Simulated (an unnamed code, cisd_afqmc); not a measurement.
Species: SiH3I, charge 0, singlet. SiH3I (iodosilane, SMILES [SiH3]I).
B3LYP-D3(BJ)/def2-TZVP minimum from the unnamed code:
```xyz
5

Si    -1.8417     0.0322    -0.0097
I      0.6171    -0.0108     0.0032
H     -2.2812     1.4043    -0.3298
H     -2.3208    -0.3665     1.3282
H     -2.3180    -0.9169    -1.0347
```
Charge 0, spin multiplicity 1.

Atomisation energy term by term, kcal/mol (programs: unnamed code, cisd_afqmc). Open shells are spin-unrestricted; no spin-orbit coupling. Correlated methods leave the cores frozen (noble-gas shells, and filled d and f shells in the p block). Past Kr the def2 sets carry scalar-relativistic core potentials. AFQMC is phaseless with a CISD trial state; ± is one standard error, without the phaseless bias. Outlying blocks are dropped, and bars are widened where a walk drifts. Over all cases where full CI ran beside it in this data, AFQMC minus full CI had a median of +0.1 mEh and passed +0.4 mEh in a tenth of the cases. CBS(X,Y): correlation extrapolated as X^-3, Hartree-Fock from the larger set. A bracket is a step between two methods taken in the basis named. For partners of very few electrons the exact lower level stands in for a higher one. Spin-orbit terms, left out, reach several kcal/mol for Br and I, and more for heavier atoms.

| term | basis | kcal/mol |
|---|---|---|
| Hartree-Fock | def2-QZVPP | 237.27 |
| CCSD correlation | CBS(def2-TZVPP,def2-QZVPP) | 70.04 |
| (T) | CBS(def2-TZVPP,def2-QZVPP) | 3.27 |
| CCSDT(Q) - CCSD(T) | def2-TZVPP | 0.02 |
| CCSDTQ - CCSDT(Q) | def2-SVP | -0.01 |
| minus zero-point energy | B3LYP-D3(BJ)/def2-TZVP, harmonic | -15.90 |
| sum: D0 |  | 294.7 |

The step beyond CCSD(T) by other levels: CCSDTQ in def2-SVP 0.23; AFQMC/CISD in def2-SVP 0.41 ± 0.15; CCSDT(Q) in def2-SVP 0.24 kcal/mol.
